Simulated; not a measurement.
Trial structure: [SnH2(OH)3]−, start shape: trigonal bipyramidal, trans O/O.

```xyz
9

Sn    -0.3262     0.0000    -0.0977
O     -0.3262     0.0000     2.0596
H     -1.2053     0.0000     2.4695
O     -0.3262     0.0000    -2.2550
H      0.5529     0.0000    -2.6649
O      1.8311     0.0000    -0.0977
H      2.2410     0.0000     0.7814
H     -1.2206     1.5493    -0.0977
H     -1.2206    -1.5493    -0.0977
```
Charge -1, spin multiplicity 1.

Method: PBE-D3(BJ)/def2-TZVPD with def2 ECPs, restricted.

After 7 energy evaluations the energy has fallen by 7.47 kcal/mol and the intended bonds are there, in a shape that is distorted trigonal bipyramidal, trans O/O. The end point (Cs): first-order saddle, 196i cm⁻¹. The lowest imaginary mode moves mainly H3. The symmetry of the start probably held the run here.
Displaced along the imaginary mode, the structure relaxes by a further 1.08 kcal/mol and now the bonds are those of the previous point, in a shape that is trigonal bipyramidal, trans O/O (now against before: another conformation, H–O–Sn–O torsions 2/6/101/179° against 0/180°). The end point (C1): minimum.

Final geometry:
```xyz
9

Sn    -0.4324     0.0833    -0.1668
O     -0.3038     0.2015     1.9805
H     -0.4956    -0.6920     2.3116
O     -0.2251    -0.1487    -2.2439
H      0.7355    -0.0970    -2.3906
O      1.6157     0.0070    -0.0811
H      1.7449     0.0887     0.8836
H     -1.1770     1.6602    -0.2411
H     -1.4624    -1.3394    -0.0523
```

Bonds are judged by distance (1.2 times the sum of covalent radii, 1.32 for bridging hydrogen, 1.5 where pieces are held stiffly; atoms across a flat four-ring of two O, N, S or halogen bridges, and doubly bridged s-block atoms, are not joined).
